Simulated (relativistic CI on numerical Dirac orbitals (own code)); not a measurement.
# Line list: Electric-dipole lines, Md²³⁺

Calculated at this level of theory: Dirac-Coulomb-Breit CI, separate exchange-only KLI orbitals for each configuration, model QED (radiative potential, 1s self-energy scaled to tabulated hydrogen-like ionisation energies), unscaled Slater integrals (own radial code, finite nucleus).

Configurations in the expansion (outside the closed core [Kr] 4d10 4f14): 5s2.5p6.5d10, 5s2.5p6.5d9.5f, 5s2.5p6.5d9.6s, 5s2.5p6.5d9.5g, 5s2.5p5.5d10.5f, 5s2.5p6.5d9.6p, 5s2.5p6.5d9.6d, 5s2.5p5.5d10.5g, 5s.5p6.5d10.5f. Double excitations out of closed p, d and f shells are left out; levels of such configurations are missing from the list, as are those of other unlisted configurations, and high levels can miss mixing partners.

| λ vac (Å) | Lower | Upper | A (s⁻¹) | E lower (eV) | E upper (eV) |
| --- | --- | --- | --- | --- | --- |
| 49.512 | 5s2.5p6.5d9.5f 3H°_4 [18] | 5s2.5p5.5d10.5f 3G_3 [84] | 2.13e+12 | 167.953 | 418.365 |
| 49.530 | 5s2.5p6.5d9.5f 1H°_5 [22] | 5s2.5p5.5d10.5f 3G_4 [87] | 2.07e+12 | 172.847 | 423.167 |
| 60.515 | 5s2.5p6.5d10 1S_0 [1] | 5s2.5p6.5d9.5f 1P°_1 [29] | 6.10e+12 | 0.000 | 204.880 |
| 62.770 | 5s2.5p6.5d10 1S_0 [1] | 5s2.5p6.5d9.5f 1P°_1 [27] | 2.32e+12 | 0.000 | 197.521 |
| 76.115 | 5s2.5p6.5d9.5f 3D°_2 [7] | 5s2.5p5.5d10.5f 3D_2 [72] | 8.88e+11 | 150.594 | 313.485 |
| 77.339 | 5s2.5p6.5d9.5f 3F°_3 [8] | 5s2.5p5.5d10.5f 3F_3 [70] | 6.60e+11 | 152.525 | 312.837 |
| 77.505 | 5s2.5p6.5d9.5f 3H°_5 [6] | 5s2.5p5.5d10.5f 1G_4 [68] | 5.08e+11 | 150.464 | 310.433 |
| 77.759 | 5s2.5p6.5d9.5f 3H°_6 [9] | 5s2.5p5.5d10.5f 3G_5 [69] | 5.34e+11 | 152.866 | 312.314 |
| 77.782 | 5s2.5p6.5d9.5f 3F°_4 [12] | 5s2.5p5.5d10.5f 3F_4 [74] | 5.57e+11 | 156.152 | 315.552 |
| 78.379 | 5s2.5p6.5d9.5f 3G°_5 [13] | 5s2.5p5.5d10.5f 3F_4 [74] | 5.39e+11 | 157.368 | 315.552 |
| 80.912 | 5s2.5p6.5d9.5f 3H°_4 [18] | 5s2.5p6.5d9.5g 3I_5 [77] | 9.17e+11 | 167.953 | 321.187 |
| 81.088 | 5s2.5p6.5d9.5f 3G°_4 [10] | 5s2.5p6.5d9.5g 1H_5 [65] | 6.51e+11 | 153.040 | 305.941 |
| 81.138 | 5s2.5p6.5d9.5f 3H°_5 [6] | 5s2.5p6.5d9.5g 3I_6 [62] | 8.92e+11 | 150.464 | 303.272 |
| 82.765 | 5s2.5p6.5d9.5f 3G°_4 [24] | 5s2.5p6.5d9.5g 3H_5 [81] | 8.58e+11 | 175.191 | 324.994 |
| 82.866 | 5s2.5p6.5d9.5f 3H°_6 [9] | 5s2.5p6.5d9.5g 3I_7 [60] | 8.78e+11 | 152.866 | 302.486 |
| 83.133 | 5s2.5p6.5d9.5f 1H°_5 [22] | 5s2.5p6.5d9.5g 1I_6 [78] | 8.89e+11 | 172.847 | 321.986 |
| 83.282 | 5s2.5p6.5d9.5f 3G°_5 [13] | 5s2.5p6.5d9.5g 3H_6 [66] | 7.98e+11 | 157.368 | 306.240 |
| 158.96 | 5s2.5p6.5d9.6s 3D_3 [2] | 5s2.5p6.5d9.6p 3D°_3 [33] | 8.86e+10 | 145.030 | 223.029 |
| 163.48 | 5s2.5p6.5d9.6s 3D_3 [2] | 5s2.5p6.5d9.6p 3F°_4 [30] | 1.48e+11 | 145.030 | 220.871 |
| 201.21 | 5s2.5p6.5d9.6p 3F°_4 [30] | 5s2.5p6.5d9.6d 3G_5 [43] | 1.26e+11 | 220.871 | 282.491 |

Terms are leading LS components. Brackets give the number of a level in order of energy, since labels repeat. The list gives strong lines, with weight on those to low levels, without lines whose two gauges differ by over a factor of 2.5. Levels whose partners in the same complex of configurations lie outside the list can be far off, and so can their lines. Rates are taken at the computed energies, electric ones in the length gauge.

At this charge energies of transitions that change n are usually good to better than 1 %, and those within a shell (Δn = 0) to a few per cent.

LS names give the leading component of a level, which can be under half, so a name can repeat, a term be missing and a line seem to break the LS rules.

Time and hardware: the calculation behind this took 1.1 s on one thread of Intel Xeon Platinum 8375C (Ice Lake). The host was shared with other jobs, which can slow a run.
